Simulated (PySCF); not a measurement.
Isomers of C3H12Ge2Si, one conformer each; single-point electronic energies without zero-point terms and without any empirical dispersion term.

Level: PBE0/pcSseg-1 in PySCF, non-relativistic, each on one gas-phase PBE0-D3(BJ)/def2-SVP geometry that isn't relaxed in the solvent. The solvent is an IEF-PCM continuum (Bondi radii, 1.10 Å for H, scaled by 1.2). The model holds no explicit solvent molecules, cavitation or dispersion. Spin–orbit coupling is left out although an atom past zinc is present.

| isomer | relative energy, gas (kcal/mol) | dipole (D) |
| --- | --- | --- |
| `C=[CH][Ge@@H]([CH3])[GeH2][SiH3]` | 0.0 | 0.81 |
| `C=C(C)[SiH2][GeH2][GeH3]` | 0.6 | 1.01 |
| `C=[CH][GeH2][Ge@@H]([CH3])[SiH3]` | 0.8 | 0.34 |
| `C=CC[SiH2][GeH2][GeH3]` | 2.0 | 0.65 |
| `[GeH3][GeH2][SiH2]C1CC1` | 3.8 | 1.13 |
| `[SiH3][Ge@@H]([GeH3])[CH]1CC1` | 6.8 | 0.98 |

Problem. How do the relative energies look in chloroform (ε = 4.711)?

Solution. 
| isomer | relative energy, solvent (kcal/mol) | E(solvent) − E(gas) (kcal/mol) | dipole in solvent (D) |
| --- | --- | --- | --- |
| `C=[CH][Ge@@H]([CH3])[GeH2][SiH3]` | 0.0 | -1.1 | 0.97 |
| `C=C(C)[SiH2][GeH2][GeH3]` | 0.8 | -0.9 | 1.17 |
| `C=[CH][GeH2][Ge@@H]([CH3])[SiH3]` | 0.7 | -1.2 | 0.43 |
| `C=CC[SiH2][GeH2][GeH3]` | 1.9 | -1.2 | 0.82 |
| `[GeH3][GeH2][SiH2]C1CC1` | 4.1 | -0.8 | 1.34 |
| `[SiH3][Ge@@H]([GeH3])[CH]1CC1` | 7.1 | -0.8 | 1.13 |

The lowest stays, but the order above it changes. Conformers: `[CH2:1]=[CH:2][Ge@@H:3]([CH3:4])[GeH2:5][SiH3:6]` with C1–C2–Ge3–C4 -127°, C2–Ge3–Ge5–Si6 -60°; `[CH2:1]=[C:2]([CH3:3])[SiH2:4][GeH2:5][GeH3:6]` with C1–C2–Si4–Ge5 8°, C2–Si4–Ge5–Ge6 61°; `[CH2:1]=[CH:2][GeH2:3][Ge@@H:4]([CH3:5])[SiH3:6]` with C1–C2–Ge3–Ge4 -113°, C2–Ge3–Ge4–C5 -165°; `[CH2:1]=[CH:2][CH2:3][SiH2:4][GeH2:5][GeH3:6]` with C1–C2–C3–Si4 -102°, C2–C3–Si4–Ge5 -63°, C3–Si4–Ge5–Ge6 4°; `[GeH3:1][GeH2:2][SiH2:3][CH:4]1[CH2:5][CH2:6]1` with Ge1–Ge2–Si3–C4 76°, Ge2–Si3–C4–C5 39°; `[SiH3:1][Ge@@H:2]([GeH3:3])[CH:4]1[CH2:5][CH2:6]1` with Si1–Ge2–C4–C5 82°. The gains span 0.4 kcal/mol, the gas-phase energies 6.8 kcal/mol.

Timing: 12 timed runs behind this (PBE0/pcSseg-1 NMR shielding; inputs of 18 atoms) needed 34 to 99 s of wall time each (median 51 s), on one thread of various Arm Neoverse processors. The hosts were shared with other jobs, which can slow a run.
